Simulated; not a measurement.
Es, 99 electrons, occupied as [Rn] 5f11 7s2.

Method: Dirac Kohn-Sham, PBE, spin-unpolarised, spherical densities, finite nucleus; open shells are shared between the two j in proportion to 2j + 1; Fermi nuclear charge, rms radius 5.85 fm (estimated from 0.836 A^(1/3) + 0.57 fm); computed with a radial shooting solver on a logarithmic mesh with Libxc functionals.

Energy parts (hartree):
part                       energy
total                 -33969.5901
kinetic                43412.6129
electron-nucleus      -89374.3077
Hartree                12542.1012
exchange-correlation    -549.9965

Orbitals (lengths in bohr, moments of r in powers of bohr; <r^-3> diverges for s and p1/2; r(max) is where P^2 peaks):
orbital     occ.  eigenvalue (hartree)  <r^-3>      <r^2>    r(max)       <r^4>
1s1/2          2             -5092.975       -  0.0002116  0.007067   1.315e-07
2s1/2          2             -978.7199       -   0.003076   0.04325  0.00001713
2p1/2          2             -947.5976       -   0.002077   0.03013   9.523e-06
2p3/2          4             -743.6770   46290   0.003233   0.04002  0.00002060
3s1/2          2             -252.6840       -    0.01996    0.1226   0.0006080
3p1/2          2             -238.1364       -    0.01776    0.1129   0.0005068
3p3/2          4             -190.2541   11860    0.02379    0.1323   0.0008867
3d3/2          4             -167.2749    2127    0.01768    0.1011   0.0005501
3d5/2          6             -158.0024    1562    0.01926    0.1062   0.0006422
4s1/2          2             -66.99793       -    0.09117    0.2720     0.01189
4p1/2          2             -60.22506       -    0.08997    0.2671     0.01185
4p3/2          4             -47.28724    3260     0.1158    0.3039     0.01947
4d3/2          4             -36.56156   557.5     0.1130    0.2906     0.01956
4d5/2          6             -34.25137   397.4     0.1209    0.3008     0.02230
4f5/2          6             -20.11920   102.5     0.1100    0.2516     0.02106
4f7/2          8             -19.48173   94.95     0.1137    0.2559     0.02241
5s1/2          2             -15.29153       -     0.3747    0.5545      0.1961
5p1/2          2             -12.50665       -     0.3998    0.5660      0.2271
5p3/2          4              -9.18881   830.9     0.5154    0.6396      0.3783
5d3/2          4              -5.10441   121.3     0.6267    0.6784      0.5904
5d5/2          6              -4.61235   84.78     0.6747    0.7016      0.6866
5f5/2    4.71429              -0.19957   11.17      1.632    0.8395       6.782
5f7/2    6.28571              -0.13412   9.893      1.818    0.8576       9.314
6s1/2          2              -2.11627       -      1.836     1.166       4.893
6p1/2          2              -1.29436       -      2.312     1.265       8.107
6p3/2          4              -0.79017   115.2      3.353     1.484       17.59
7s1/2          2              -0.14764       -      17.35     3.249       487.5

The highest occupied level is 5f7/2 at -3.649 eV. The density falls to 0.001 e/bohr^3 at r = 5.05 bohr. The electron density at the nucleus is 1.12e+07 e/bohr^3.

Time and hardware: the calculation behind this took 0.15 s of wall time on one thread (processor not recorded).
